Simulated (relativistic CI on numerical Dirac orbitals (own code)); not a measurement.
Energy levels of Hs CVIII

These numbers are calculated, not measured: Dirac equation for one electron, model QED (radiative potential, 1s self-energy scaled to tabulated hydrogen-like ionisation energies) (own radial code, finite nucleus).

Configurations in the expansion: 1s, 2s, 2p, 3s, 3p, 3d, 4s, 4p, 4d, 4f, 5s, 5p, 5d, 5f, 5g, 6s, 6p, 6d. Levels of other configurations are missing.

The lowest level is 1s 2S_1/2, with 100 % of that term; Hund's rules for 1s give 2S with J = 1/2, in agreement.

| No. | Configuration | Term | J | E (eV) | % | Landé g | Lifetime (s) |
| --- | --- | --- | --- | --- | --- | --- | --- |
| 1 | 1s | 2S | 1/2 | 0 | 100 | 1.497 |  |
| 2 | 2p | 2P° | 1/2 | 143265 | 100 | 0.531 | 1.11e-17 |
| 3 | 2s | 2S | 1/2 | 143527 | 100 | 1.869 |  |
| 4 | 2p | 2P° | 3/2 | 153598 | 100 | 1.248 | 1.42e-17 |
| 5 | 3p | 2P° | 1/2 | 173216 | 100 | 0.609 | 4.34e-17 |
| 6 | 3s | 2S | 1/2 | 173292 | 100 | 1.946 | 3.30e-16 |
| 7 | 3d | 2D | 3/2 | 176291 | 100 | 0.761 | 8.55e-17 |
| 8 | 3p | 2P° | 3/2 | 176297 | 100 | 1.295 | 4.41e-17 |
| 9 | 3d | 2D | 5/2 | 176974 | 100 | 1.164 | 1.08e-16 |
| 10 | 4p | 2P° | 1/2 | 183207 | 100 | 0.635 | 1.08e-16 |
| 11 | 4s | 2S | 1/2 | 183238 | 100 | 1.972 | 5.55e-16 |
| 12 | 4d | 2D | 3/2 | 184477 | 100 | 0.778 | 1.91e-16 |
| 13 | 4p | 2P° | 3/2 | 184480 | 100 | 1.312 | 1.01e-16 |
| 14 | 4f | 2F° | 5/2 | 184769 | 100 | 0.836 | 4.72e-16 |
| 15 | 4d | 2D | 5/2 | 184770 | 100 | 1.180 | 2.45e-16 |
| 16 | 4f | 2F° | 7/2 | 184904 | 100 | 1.123 | 5.11e-16 |
| 17 | 5p | 2P° | 1/2 | 187635 | 100 | 0.647 | 2.18e-16 |
| 18 | 5s | 2S | 1/2 | 187651 | 100 | 1.983 | 9.47e-16 |
| 19 | 5d | 2D | 3/2 | 188273 | 100 | 0.786 | 3.62e-16 |
| 20 | 5p | 2P° | 3/2 | 188274 | 100 | 1.320 | 1.94e-16 |
| 21 | 5f | 2F° | 5/2 | 188422 | 100 | 0.844 | 8.92e-16 |
| 22 | 5d | 2D | 5/2 | 188423 | 100 | 1.187 | 4.65e-16 |
| 23 | 5g | 2G | 7/2 | 188492 | 100 | 0.876 | 1.62e-15 |
| 24 | 5f | 2F° | 7/2 | 188492 | 100 | 1.130 | 9.70e-16 |
| 25 | 5g | 2G | 9/2 | 188533 | 100 | 1.099 | 1.68e-15 |
| 26 | 6p | 2P° | 1/2 | 189964 | 100 | 0.653 | 3.83e-16 |
| 27 | 6s | 2S | 1/2 | 189973 | 100 | 1.989 | 1.53e-15 |
| 28 | 6d | 2D | 3/2 | 190327 | 100 | 0.790 | 6.15e-16 |
| 29 | 6p | 2P° | 3/2 | 190328 | 100 | 1.324 | 3.33e-16 |
| 30 | 6d | 2D | 5/2 | 190414 | 100 | 1.191 | 7.91e-16 |

Energies count from the lowest computed level; ° marks odd parity; lifetimes are radiative, by E1, M1, E2, M2 decay to levels of this space only; some are left blank where a channel outside the calculation adds to the decay or the decay crosses a small, uncertain gap.

Run time: a run of the calculation behind this needed 2.3 s of wall time on one thread (processor not recorded).
